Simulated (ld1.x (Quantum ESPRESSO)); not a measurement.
The numbers below are computed, except where a source is named.
**Pseudopotentials across the periodic table**

Generated with ld1.x 7.5 (TM, RRKJ, ultrasoft, PAW), atompaw 4.2 or ONCVPSP 4.0.1. The cutoff is in Ry: for ld1.x and atompaw files where the sum of valence levels is converged to 10 mRy in a Bessel basis, for ONCV files where the hardest occupied wave has 1 mHa per electron of residual kinetic energy. The error is the largest all-electron minus pseudo excitation energy over each file’s own four to seven test configurations (ionisations up to +4, promotions, holes and added fractions of an electron), all of which were solved. The labels leave out finer settings (local radius, basis sizes, second energies), which also bear on the numbers. Spin-polarised tests are not counted. The rows are a selection from randomly drawn settings: files with unsolved tests, undetermined cutoffs or missed reference levels are left out.

A true bound ghost makes a file unfit for plane-wave use even where its test errors are small: the radial tests pick states by their node count and pass the ghost by.

| element | potential | cutoff (Ry) | largest error (meV) | bound ghosts |
| --- | --- | --- | --- | --- |
| F | TM, PBE, scalar-relativistic, rc 0.60/1.05 (sp), local p, core correction yes, reference 2s2 2p5 | 180 | +580 | none |
| Ti | TM semilocal, PBE, scalar-relativistic, rc 2.30/3.40/2.10/2.60 (spdf), local p, core correction no, reference 3d2 4s2 4p0 | 50 | +445 | none |
| Mo | ultrasoft, LDA (PZ), scalar-relativistic, rc 1.55/2.20/2.60 (spd), local smoothed, core correction yes, reference 4s2 4p6 4d5 5s0.75 5p0.25 | 25 | +42 | none |
| Mo | TM, PBE, scalar-relativistic, rc 2.30/3.90/2.15 (spd), local s, core correction no, reference 4d5 5s1 5p0 | 35 | -188 | none |
| Bi | PAW, PBE, scalar-relativistic, rc 2.25/2.80/1.45 (spd), local smoothed, core correction yes, reference 5d10 6s2 6p2 | 55 | -50 | s |
| At | TM semilocal, PBE, scalar-relativistic, rc 1.65/1.85/1.90 (spd), local p, core correction yes, reference 6s2 6p4 | 35 | -228 | none |

(1) Fill in the row for Pd: TM, Wu–Cohen, scalar-relativistic, rc 1.85/1.70/1.85 (spd), local smoothed, core correction no, reference 4p6 4d10 5s0.

(2) Fill in the row for Fr: TM semilocal, BP86, scalar-relativistic, rc 4.00/4.20/4.20 (spd), local s, core correction yes, reference 6d0.5 7s0.5 7p0.

Answers

(1) cutoff 55 Ry, largest error -98 meV, bound ghosts: s.

(2) cutoff 6 Ry, largest error -4.8 meV, bound ghosts: none.

Run times: 8 timed runs behind this took 0.88 to 3 s of wall time each (median 2 s), on one thread (processor not recorded).
